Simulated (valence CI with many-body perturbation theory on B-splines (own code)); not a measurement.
E1 line list for Bh⁷⁶⁺

Level of theory: relativistic CI+MBPT: three valence electrons over a frozen Dirac-Fock core [Ar] 3d10, radial functions for each j: 11 s, 11 p, 10 d, 8 f, 5 g, 2 h, with the one-electron correlation potential Σ1 (screened to all orders), the two-electron term Σ2, the three-electron term Σ3, Breit, model QED; selected single and double excitations, second order for the rest, scaled by the run's own slope (own B-spline code, finite nucleus).

No measured spectrum was set against this ion. As an estimate, large intervals hold to a few tenths of a per cent, small ones and those within an open d or f shell to about a per cent.

Lines 101 to 150 of 547 in falling wavelength, among levels below 207.66 Ry, chosen from the strongest by gf and those to the six lowest levels. Wavelengths and rates use the calculated energies. Electric multipoles are in the length gauge, E1 and E2 with the static RPA response of the core. Weak lines are less certain than strong ones. Lines between different terms over intervals too small for the method are left out, as are lines whose strength nearly cancels. Where a level lies close to another of its J and parity, the split of strength between their lines is uncertain. The highest levels of a list are the least certain.

Levels are named by their leading jj configuration (3d3/2^4 stands for four electrons in 3d with j = 3/2), which in mixed levels can hold well under half, so a name can repeat and another be missing. Letters in brackets count levels of one name in rising energy.

| λ vac (Å) | Upper | Lower | A (s⁻¹) | log gf | Branch % |
| --- | --- | --- | --- | --- | --- |
| 37.22 | (4s^2 4f7/2) J=7/2 | (4s^2 4d5/2) J=5/2 | 6.71e+11 | 0.05 | 99.8 |
| 37.16 | (4p1/2^2 4f7/2) J=7/2 | (4p1/2^2 4d5/2) J=5/2 | 4.97e+11 | -0.08 | 59.4 |
| 37.12 | (4s 4p1/2 4f7/2) J=7/2 [a] | (4s 4p1/2 4d5/2) J=5/2 [a] | 5.97e+11 | -0.01 | 96.8 |
| 37.08 | (4s 4d3/2 4f7/2) J=5/2 [b] | (4s 4d3/2 4d5/2) J=5/2 [b] | 1.88e+11 | -0.63 | 0.8 |
| 37.04 | (4s 4p3/2 4f7/2) J=7/2 [a] | (4s 4p3/2 4d5/2) J=5/2 [a] | 3.68e+11 | -0.22 | 5.3 |
| 37.03 | (4s 4p1/2 4f7/2) J=9/2 | (4s 4p1/2 4d5/2) J=7/2 | 4.97e+11 | 0.01 | 87.1 |
| 36.98 | (4p1/2 4p3/2 4f7/2) J=7/2 [b] | (4p1/2 4p3/2 4d5/2) J=5/2 [a] | 3.76e+11 | -0.21 | 3.5 |
| 36.96 | (4p1/2 4p3/2 4f7/2) J=5/2 [a] | (4p1/2 4p3/2 4d5/2) J=3/2 [a] | 5.23e+11 | -0.19 | 4.1 |
| 36.90 | (4s 4d3/2 4f7/2) J=5/2 [a] | (4s 4d3/2 4d5/2) J=3/2 [a] | 3.97e+11 | -0.31 | 2.1 |
| 36.75 | (4s 4d3/2 4f7/2) J=7/2 [a] | (4s 4d3/2 4d5/2) J=5/2 [a] | 3.71e+11 | -0.22 | 2.0 |
| 36.70 | (4s 4d3/2 4f7/2) J=9/2 [b] | (4s 4d3/2 4d5/2) J=7/2 [b] | 4.23e+11 | -0.07 | 2.1 |
| 36.62 | (4s 4p3/2 4f7/2) J=9/2 [b] | (4s 4p3/2 4d5/2) J=7/2 [b] | 5.34e+11 | 0.03 | 2.8 |
| 36.44 | (4s 4p3/2 4f7/2) J=3/2 | (4s 4p3/2 4d5/2) J=3/2 [a] | 3.00e+11 | -0.62 | 18.8 |
| 36.33 | (4s 4d3/2 4f7/2) J=9/2 [a] | (4s 4d3/2 4d5/2) J=7/2 [a] | 3.57e+11 | -0.15 | 1.7 |
| 36.33 | (4s 4p3/2 4f7/2) J=5/2 [a] | (4s 4p3/2 4d5/2) J=5/2 [a] | 2.33e+11 | -0.56 | 9.3 |
| 36.15 | (4p1/2 4p3/2 4f7/2) J=11/2 | (4p1/2 4p3/2 4d5/2) J=9/2 | 5.81e+11 | 0.14 | 6.1 |
| 36.04 | (4p1/2 4p3/2 4f7/2) J=9/2 [a] | (4p1/2 4p3/2 4d5/2) J=7/2 [a] | 7.20e+11 | 0.15 | 5.0 |
| 35.95 | (4p1/2 4p3/2 4f7/2) J=9/2 [b] | (4p1/2 4p3/2 4d5/2) J=9/2 | 1.49e+11 | -0.54 | 1.6 |
| 35.85 | (4s 4d3/2 4f7/2) J=11/2 | (4s 4p3/2 4f5/2) J=9/2 | 3.57e+11 | -0.08 | 1.7 |
| 35.77 | (4s 4p3/2 4f7/2) J=11/2 | (4s 4p3/2 4d5/2) J=9/2 | 7.09e+11 | 0.21 | 99.7 |
| 35.65 | (4p1/2 4p3/2 4f7/2) J=7/2 [a] | (4p1/2 4p3/2 4d5/2) J=7/2 [a] | 1.46e+11 | -0.65 | 1.0 |
| 35.62 | (4p1/2 4p3/2 4f7/2) J=5/2 [b] | (4p1/2 4p3/2 4d5/2) J=5/2 [a] | 2.05e+11 | -0.63 | 1.5 |
| 35.25 | (4s 4p3/2 4f7/2) J=9/2 [b] | (4s 4p3/2 4d5/2) J=7/2 [a] | 2.28e+11 | -0.37 | 1.2 |
| 35.14 | (4s 4p3/2 4f7/2) J=9/2 [a] | (4s 4p3/2 4d5/2) J=9/2 | 2.08e+11 | -0.41 | 10.9 |
| 32.23 | (4s 4d5/2 4f5/2) J=11/2 | (4s 4p3/2 4f7/2) J=9/2 [a] | 1.78e+11 | -0.48 | 5.5 |
| 31.72 | (4s 4p1/2 4d5/2) J=5/2 [a] | (4s 4p1/2 4p3/2) J=3/2 [b] | 1.89e+10 | -1.77 | 1.1 |
| 31.38 | (4s 4d3/2 4d5/2) J=7/2 [b] | (4s 4p3/2 4d3/2) J=5/2 [b] | 1.97e+11 | -0.63 | 0.9 |
| 31.35 | (4s 4p3/2 4d5/2) J=3/2 [a] | (4s 4p3/2^2) J=3/2 | 6.61e+11 | -0.41 | 16.0 |
| 31.26 | (4s 4d5/2^2) J=5/2 | (4s 4p3/2 4d5/2) J=3/2 [b] | 6.69e+11 | -0.23 | 15.9 |
| 31.25 | (4s 4d5/2 4f5/2) J=9/2 [b] | (4s 4p3/2 4f7/2) J=7/2 [a] | 6.65e+11 | -0.01 | 17.4 |
| 30.95 | (4p1/2 4d3/2 4d5/2) J=7/2 | (4p1/2 4p3/2 4d3/2) J=7/2 | 3.45e+11 | -0.40 | 12.0 |
| 30.84 | (4p1/2 4d5/2^2) J=3/2 | (4p1/2 4p3/2 4d5/2) J=1/2 | 8.36e+11 | -0.32 | 21.2 |
| 30.81 | (4s 4d5/2^2) J=9/2 | (4s 4p3/2 4d5/2) J=7/2 [b] | 1.04e+12 | 0.17 | 24.8 |
| 30.78 | (4p1/2 4d3/2 4d5/2) J=9/2 | (4p1/2 4p3/2 4d3/2) J=7/2 | 2.32e+11 | -0.48 | 9.3 |
| 30.77 | (4s 4d3/2 4d5/2) J=5/2 [b] | (4s 4p3/2 4d3/2) J=5/2 [b] | 5.32e+11 | -0.34 | 2.3 |
| 30.76 | (4s 4d5/2^2) J=3/2 | (4s 4p3/2 4d5/2) J=5/2 [b] | 4.76e+11 | -0.57 | 10.8 |
| 30.74 | (4s 4d5/2^2) J=7/2 | (4s 4p3/2 4d5/2) J=5/2 [b] | 2.84e+12 | 0.51 | 56.0 |
| 30.71 | (4p1/2 4d5/2^2) J=5/2 | (4p1/2 4p3/2 4d5/2) J=3/2 [b] | 9.05e+11 | -0.11 | 23.5 |
| 30.70 | (4s 4d5/2 4f5/2) J=5/2 [b] | (4s 4p3/2 4f5/2) J=3/2 [b] | 7.20e+11 | -0.21 | 20.7 |
| 30.70 | (4p1/2 4d5/2^2) J=7/2 | (4p1/2 4p3/2 4d5/2) J=5/2 [b] | 1.52e+12 | 0.24 | 13.4 |
| 30.66 | (4s 4d5/2 4f5/2) J=9/2 [b] | (4s 4p3/2 4f5/2) J=7/2 [b] | 1.97e+12 | 0.44 | 51.6 |
| 30.64 | (4s 4d3/2 4d5/2) J=7/2 [a] | (4s 4p3/2 4d3/2) J=7/2 | 2.95e+11 | -0.48 | 2.5 |
| 30.64 | (4p1/2 4d3/2 4d5/2) J=5/2 [b] | (4p1/2 4p3/2 4d3/2) J=5/2 [b] | 3.67e+11 | -0.51 | 2.1 |
| 30.53 | (4s 4d5/2 4f5/2) J=7/2 [b] | (4s 4p3/2 4f5/2) J=5/2 [b] | 1.48e+12 | 0.22 | 40.0 |
| 30.52 | (4p1/2 4d5/2^2) J=9/2 | (4p1/2 4p3/2 4d5/2) J=7/2 [b] | 2.45e+12 | 0.53 | 69.3 |
| 30.44 | (4s 4d3/2 4f7/2) J=7/2 [b] | (4p1/2 4p3/2 4d5/2) J=5/2 [b] | 1.27e+12 | 0.15 | 7.6 |
| 30.44 | (4s 4d5/2 4f5/2) J=3/2 [b] | (4s 4p3/2 4f5/2) J=3/2 [b] | 5.65e+11 | -0.50 | 14.1 |
| 30.38 | (4s 4d5/2^2) J=3/2 | (4s 4p3/2 4d5/2) J=3/2 [b] | 8.53e+11 | -0.33 | 19.3 |
| 30.31 | (4p1/2 4p3/2 4d5/2) J=5/2 [a] | (4p1/2 4p3/2^2) J=5/2 | 8.31e+11 | -0.16 | 6.4 |
| 30.29 | (4s 4d3/2 4d5/2) J=5/2 [b] | (4s 4p3/2 4d3/2) J=3/2 [b] | 2.60e+11 | -0.67 | 1.1 |

**Question.** How does gf follow from A for the line at 31.35 Å?

**Answer.** gf = 1.4992 × (2J+1)_upper × A / σ², with σ = 3189820 cm⁻¹ and 2J+1 = 4: gf = 0.390.

The run behind this took 2.6 min of wall time on one thread of Arm Neoverse N1. The host was shared with other jobs.
